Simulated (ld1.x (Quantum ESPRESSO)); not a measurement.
**rhenium RRKJ: all-electron and pseudo phase curves**

ld1.x (Quantum ESPRESSO) 7.5 input, shortened:

```
&input
   title='Re', zed=75., rel=1, dft='PBE', iswitch=3,
   config='[Xe] 4f14 5d5 6s1 6p0'
 /
 &inputp
   pseudotype=2, tm=.false., rho0=0.005, lloc=2,
   nlcc=.false.
 /
3
6S  1  0   1.00   0.00  2.35  2.35  0.0
5P  2  1   6.00   0.00  1.60  1.60  0.0
5D  3  2   5.00   0.00  1.90  1.90  0.0
 &test
   configts(1)='5p6 5d5 6s1 6p0'
 /
```

The phase is arctan(r·u′/u) with u = r·R(r), unwrapped; energies in Ry, scanned from -6 to 5 Ry. A pole is an energy at which the radial function vanishes at the test radius. The pseudo phase is shifted by a multiple of π to meet the all-electron one at the reference energy, and phase errors are pseudo minus all-electron; the curves can meet again beyond the range given. Levels narrower than the energy grid can be missing from the lists of poles.

| channel | radius (bohr) | reference energy (Ry) | poles, all-electron | poles, pseudo | unbroken range about the reference energy with phases within 0.05 rad | phase error 1 Ry above the reference energy (rad) |
| --- | --- | --- | --- | --- | --- | --- |
| s | 2.56 | -0.93 | 1.75 | -4.20, 1.59 | -4.1 to 3.0 | -0.004 |
| p | 2.56 | -4.03 | -3.94, 3.55 | -3.94, 4.39 | below -0.7 | +0.002 |
| d | 2.56 | -0.95 | -0.36 | -0.36 | below 2.3 | -0.001 |

Note: ghost states, extra bound levels that the all-electron valence spectrum of the same l lacks: p at -580.4 eV, s at -57.4 eV. A true bound ghost makes a file unfit for plane-wave use.

Phases in the p channel:

| E (Ry) | all-electron | pseudo |
| --- | --- | --- |
| -6.00 | 1.381 | 1.381 |
| -5.74 | 1.374 | 1.374 |
| -5.48 | 1.364 | 1.365 |
| -5.22 | 1.353 | 1.353 |
| -4.96 | 1.337 | 1.337 |
| -4.70 | 1.311 | 1.312 |
| -4.44 | 1.255 | 1.256 |
| -4.18 | 0.875 | 0.878 |
| -3.92 | -1.591 | -1.591 |
| -3.66 | -1.714 | -1.713 |
| -3.40 | -1.755 | -1.754 |
| -3.14 | -1.782 | -1.780 |
| -2.88 | -1.804 | -1.801 |
| -2.62 | -1.825 | -1.822 |
| -2.36 | -1.848 | -1.843 |
| -2.10 | -1.873 | -1.867 |
| -1.84 | -1.904 | -1.895 |
| -1.58 | -1.941 | -1.929 |
| -1.32 | -1.988 | -1.971 |
| -1.06 | -2.051 | -2.026 |
| -0.80 | -2.140 | -2.099 |
| -0.54 | -2.273 | -2.203 |
| -0.28 | -2.484 | -2.360 |
| -0.02 | -2.827 | -2.604 |
| 0.24 | -3.307 | -2.978 |
| 0.50 | -3.765 | -3.436 |
| 0.76 | -4.073 | -3.829 |
| 1.02 | -4.262 | -4.091 |
| 1.28 | -4.383 | -4.257 |
| 1.54 | -4.465 | -4.368 |
| 1.80 | -4.524 | -4.445 |
| 2.06 | -4.569 | -4.502 |
| 2.32 | -4.605 | -4.545 |
| 2.58 | -4.634 | -4.580 |
| 2.84 | -4.659 | -4.608 |
| 3.10 | -4.680 | -4.631 |
| 3.36 | -4.699 | -4.652 |
| 3.62 | -4.717 | -4.669 |
| 3.88 | -4.733 | -4.685 |
| 4.14 | -4.748 | -4.699 |
| 4.40 | -4.764 | -4.713 |
| 4.66 | -4.779 | -4.725 |
| 4.92 | -4.794 | -4.737 |

Timing: the calculation behind this took 2.4 s (wall time) on one thread (processor not recorded).
